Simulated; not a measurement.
The numbers below are computed, except where a source is named.
All-electron atom: Cd IV in [Kr] 4d9. Level of theory: scalar-relativistic Kohn-Sham, LDA (Slater exchange, Perdew-Wang correlation), spin-polarised, spherical densities, point nucleus; open shells are filled with parallel spins first (spin-orbit coupling, left out, can overturn this in heavy ions) (a radial shooting solver on a logarithmic mesh with Libxc functionals).

Normalised radial functions P(r) = r R(r), r in bohr:

r	4s up	4p up
0.002806	0.1191	0.0052
0.003214	0.1324	0.0067
0.003712	0.1476	0.0086
0.004253	0.1629	0.0109
0.004912	0.1799	0.0141
0.005627	0.1965	0.0179
0.006499	0.2144	0.0230
0.007445	0.2309	0.0290
0.008599	0.2474	0.0371
0.009851	0.2611	0.0467
0.01138	0.2725	0.0592
0.01303	0.2790	0.0738
0.01505	0.2797	0.0926
0.01725	0.2727	0.1141
0.01992	0.2552	0.1410
0.02282	0.2272	0.1706
0.02635	0.1836	0.2064
0.03019	0.1282	0.2439
0.03487	0.0541	0.2863
0.03995	-0.0292	0.3270
0.04614	-0.1279	0.3676
0.05286	-0.2254	0.3994
0.06104	-0.3239	0.4205
0.06994	-0.4013	0.4222
0.08077	-0.4525	0.3971
0.09254	-0.4579	0.3419
0.1069	-0.4057	0.2455
0.1224	-0.2953	0.1180
0.1414	-0.1167	-0.0494
0.162	0.0953	-0.2255
0.1871	0.3354	-0.4084
0.2143	0.5373	-0.5507
0.2475	0.6766	-0.6366
0.2836	0.6973	-0.6301
0.3275	0.5754	-0.5127
0.3753	0.3256	-0.2979
0.4334	-0.0480	0.0173
0.4965	-0.4457	0.3578
0.5734	-0.8363	0.7067
0.657	-1.1082	0.9715
0.7587	-1.2448	1.1386
0.8692	-1.2219	1.1717
1.004	-1.0663	1.0854
1.15	-0.8465	0.9213
1.328	-0.5962	0.7058
1.522	-0.3864	0.5022
1.757	-0.2175	0.3174
2.013	-0.1122	0.1860
2.325	-0.0484	0.0938
2.664	-0.0188	0.0433
3.077	-0.0058	0.0164
3.525	-0.0016	0.0055
4.071	-0.0003	0.0014
4.664	-0.0001	0.0003
5.386	0.0000	0.0001
6.171	0.0000	0.0000
7.127	0.0000	0.0000

4s up: eigenvalue -141.80 eV, 3 radial nodes at r = 0.0382, 0.153, 0.426 bohr, <r> = 0.875 bohr, 90 % of the charge inside 1.27 bohr. 4p up: eigenvalue -102.73 eV, 2 radial nodes at r = 0.136, 0.430 bohr, <r> = 0.952 bohr, 90 % of the charge inside 1.40 bohr.

Time and hardware: the calculation behind this took 0.22 s on one thread (processor not recorded).
